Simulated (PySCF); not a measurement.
33S chemical shifts

Theoretical values (PySCF): shieldings: GIAO PBE0/pcSseg-1, geometry from GFN2-xTB. One computed conformer, relativity neglected, no solvent, one averaged value for each set of equivalent atoms.

Shieldings were converted by a linear fit to measured shifts: 33S: δ = 158.28 − 0.937σ (rms 33.3 ppm, 20 shifts vs sulfate, solution or neat liquid). A few per cent of atoms miss by over 2 rms, more outside the fitted compound classes.

Task: Give the 33S shifts of `C=C(C)S[SiH2]N`, `CC(C)S[C@@H]1C[Si@H]1S`, `CC[C@]1(C)[SiH2]SCS1`, `CC(C)S[Si]1(S)CC1`.

Result: 
| compound | environment | δ (ppm) |
| --- | --- | --- |
| C=C(C)S[SiH2]N | sulfur bonded to C, Si | -379 |
| [CH3:1][CH:2]([CH3:3])[S:4][C@@H:5]1[CH2:6][Si@H:7]1[SH:8] | S4: sulfide sulfur | -228 |
| [CH3:1][CH:2]([CH3:3])[S:4][C@@H:5]1[CH2:6][Si@H:7]1[SH:8] | S8: sulfur bonded to Si, H | -552 |
| [CH3:1][CH2:2][C@:3]1([CH3:4])[SiH2:5][S:6][CH2:7][S:8]1 | S8: sulfide sulfur | -179 |
| [CH3:1][CH2:2][C@:3]1([CH3:4])[SiH2:5][S:6][CH2:7][S:8]1 | S6: sulfur bonded to C, Si, in a 5-membered ring | -423 |
| [CH3:1][CH:2]([CH3:3])[S:4][Si:5]1([SH:6])[CH2:7][CH2:8]1 | S4: sulfur bonded to C, Si | -380 |
| [CH3:1][CH:2]([CH3:3])[S:4][Si:5]1([SH:6])[CH2:7][CH2:8]1 | S6: sulfur bonded to Si, H | -564 |

Run times: 4 timed runs behind this (PBE0/pcSseg-1 NMR shielding; inputs of 15 to 20 atoms) took 36 s to 1.7 min of wall time each, on one thread of Arm Neoverse N1. The hosts were shared with other jobs, which can slow a run.
